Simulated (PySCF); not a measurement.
What settings do to a single point of ReO3(CH3)

The sound run of ReO3(CH3) (singlet) uses PySCF 2.14.0, RKS r2SCAN, Re def2-SVP with ECP60, O def2-SVP, C def2-SVP, H def2-SVP; non-relativistic Hamiltonian with scalar-relativistic core potentials where named; density fitting; no spin-orbit coupling, grid (50, 194), threshold 1e-8 Eh and 55 cycles, at the relaxed geometry:

```xyz
8

Re    0.0366   -0.0366    0.0366
O     0.9843    1.0250    0.9843
O    -1.0250   -0.9843    0.9843
O     0.9843   -0.9843   -1.0250
C    -1.1591    1.1591   -1.1591
H    -1.7932    0.5187   -1.7932
H    -1.7932    1.7932   -0.5187
H    -0.5187    1.7932   -1.7932
```

There Re1 has a Mulliken charge of 1.15 e and the dipole about the centre of mass is 3.26 D. Each run below changes one thing and starts from free metal ions and neutral atoms unless it says otherwise; with 55 cycles, smearing, a level shift and second-order steps follow where DIIS fails, and their cycles count. Energy shifts count from the sound run.

| change | outcome | cycles | energy shift (eV) | largest force component (eV/Å) | charge on Re1 (e) | dipole about the centre of mass (D) |
| --- | --- | --- | --- | --- | --- | --- |
| grid (30, 86) | converged | 9 | -0.21 | 0.29 | 1.15 | 3.27 |
| charge changed by -3, spin kept, limit 66 cycles | refused | – | – | – | – | – |

(1) One further run converged with energy shift (eV) 163.27, largest force component (eV/Å) 444.56, charge on Re1 (e) 1.80, dipole about the centre of mass (D) 4.43. Which change was it?
A. C5 put 0.8 Å from Re1, limit 80 cycles
B. start from a density of up to 30 smeared cycles (not counted)
C. all coordinates × 0.94

(2) And the other changes listed?

Unsound on purpose, so not properties of the compound: C5 put 0.8 Å from Re1, limit 80 cycles.

Forces carry noise of the integration grid, about 0.01 to 0.03 eV/Å.

No frequency check is given that shows the relaxed geometry to be a minimum.

## Answers

(1) A.

(2) 
```
                                                       change    outcome  cycles  energy shift (eV)  largest force component (eV/Å)  charge on Re1 (e)  dipole about the centre of mass (D)
start from a density of up to 30 smeared cycles (not counted)  converged       7             0.0000                            0.00               1.15                                 3.26
                                       all coordinates × 0.94  converged       9               1.62                            5.12               1.16                                 3.01
```

Timing: 6 of the runs behind this (PySCF; inputs of 8 atoms) took 3.2 to 51 s of wall time each (median 5.8 s), on 2 threads of Intel Xeon 6975P-C (Granite Rapids). The hosts were shared with other jobs, which can slow a run.
